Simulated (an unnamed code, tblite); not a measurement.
Removing and adding an electron: C₁₃H₃₀Si₁₃, a nanocrystal cut from zinc blende SiC (hydrogen-capped). Total charge 0; singlet. Geometry: PBE-D4/def2-SVP. The unnamed code, gas phase; energy differences of separate SCF runs; the oxidised species was run as a doublet alone; the reduced species was run as a doublet alone.

Cartesian coordinates in Å:
```
Si 0.555 -1.071 2.051
Si -2.509 -0.501 2.051
Si -0.566 1.369 3.642
Si 1.100 1.833 1.044
Si -1.962 2.412 1.041
Si -1.371 -2.942 0.469
Si 1.709 -3.508 0.481
Si 2.238 -0.606 -0.537
Si 0.317 -2.476 -2.127
Si -0.816 -0.033 -0.537
Si -0.279 2.877 -1.549
Si 0.862 0.430 -3.134
Si 2.798 2.298 -1.532
C -0.907 -0.408 3.073
C 0.236 -2.859 1.485
C -2.816 -2.289 1.506
C 0.782 0.031 0.514
C -2.261 0.607 0.528
C -0.373 2.438 2.087
C 1.317 2.904 -0.513
C -1.731 3.492 -0.498
C -1.120 -1.840 -1.058
C 1.885 -2.404 -1.051
C 2.432 0.514 -2.063
C 0.533 -1.364 -3.646
C -0.574 1.073 -2.068
H 1.812 -1.028 2.890
H -3.672 0.005 2.873
H 0.689 1.423 4.478
H -1.706 1.878 4.492
H 2.361 1.897 1.875
H -3.126 2.913 1.865
H -1.633 -4.367 0.039
H 2.970 -3.466 1.309
H 1.476 -4.943 0.072
H 3.507 -0.560 0.282
H 0.051 -3.901 -2.552
H -0.110 3.746 -2.774
H 1.028 1.303 -4.357
H 4.062 2.354 -0.710
H 3.000 3.177 -2.743
H -1.019 -1.055 3.974
H 0.118 -3.493 2.394
H -2.958 -2.935 2.400
H -3.755 -2.343 0.913
H -3.186 0.566 -0.093
H -0.167 3.487 2.400
H 1.515 3.951 -0.187
H -1.553 4.546 -0.194
H -2.663 3.480 -1.106
H -2.052 -1.866 -1.669
H 2.749 -2.766 -1.654
H 3.294 0.137 -2.660
H 1.377 -1.738 -4.266
H -0.381 -1.411 -4.277
H -1.509 1.029 -2.673
```

The xTB rows come from tblite. Single mean-field runs in def2-SVP are fitted with def2-universal-jkfit. HOMO above LUMO, or a gap near zero within one spin, warns that the state may not be the lowest or that an electron is smeared out.

```tsv
level	−HOMO (eV)	vertical IE (eV)	−LUMO (eV)	vertical EA (eV)	HOMO–LUMO gap (eV)	IE − EA (eV)	remarks
GFN1-xTB	10.29	11.78	5.38	3.94	4.91	7.84	–
GFN2-xTB	9.60	11.17	5.20	3.69	4.40	7.48	–
PBE-D4/def2-SVP	6.14	–	1.07	-0.33	5.07	–	HOMO above zero (-1 doublet), gap within one spin near zero (-1 doublet)
r2SCANh-D4/def2-SVP	6.84	8.28	0.60	-0.64	6.24	8.91	HOMO above zero (-1 doublet)
PBE0-D4/def2-SVP	7.29	8.49	0.31	-0.62	6.98	9.11	HOMO above zero (-1 doublet)
```

Relaxing the reduced species (PBE-D4/def2-SVP) changes its energy by -0.19 eV at PBE-D4/def2-SVP, so the adiabatic electron affinity to this nearest minimum is -0.15 eV. At PBE0-D4/def2-SVP it is -0.43 eV. The highest occupied level of the relaxed charge -1 doublet lies above zero (up to 1.54 eV). By energy differences, losing it releases 0.15 eV (each at its own geometry, to the charge 0 singlet, at PBE-D4/def2-SVP).  Run but left out: PBE-D4/def2-SVP (charge +1 doublet: an occupied level 0.07 eV above an empty one).   A HOMO above zero means that the electron is unbound at that level or that self-interaction error raises the level; the energy of removing that electron tells which. Raw xTB energy differences between charge states are shifted by several eV; the methods need an empirical correction for them. Sets without diffuse functions give affinities that are too small. A negative affinity means that the extra electron isn't bound; its size then hangs on the basis.

Wall-clock times with 56 atoms in the input: PBE-D4/def2-SVP single point in the unnamed code (3 runs), 14 to 27 s each on one NVIDIA H100 GPU, with 2 threads; r2SCANh-D4/def2-SVP single point in the unnamed code (3 runs), 14 to 35 s each on one NVIDIA H100 GPU, with 2 threads; PBE0-D4/def2-SVP single point in the unnamed code (3 runs), 12 to 39 s each on one NVIDIA H100 GPU, with 2 threads. They ran on 2 threads of AMD EPYC 7R13, plus one NVIDIA H100 GPU. The hosts and some GPUs were shared with other jobs. The unnamed code was a development build.
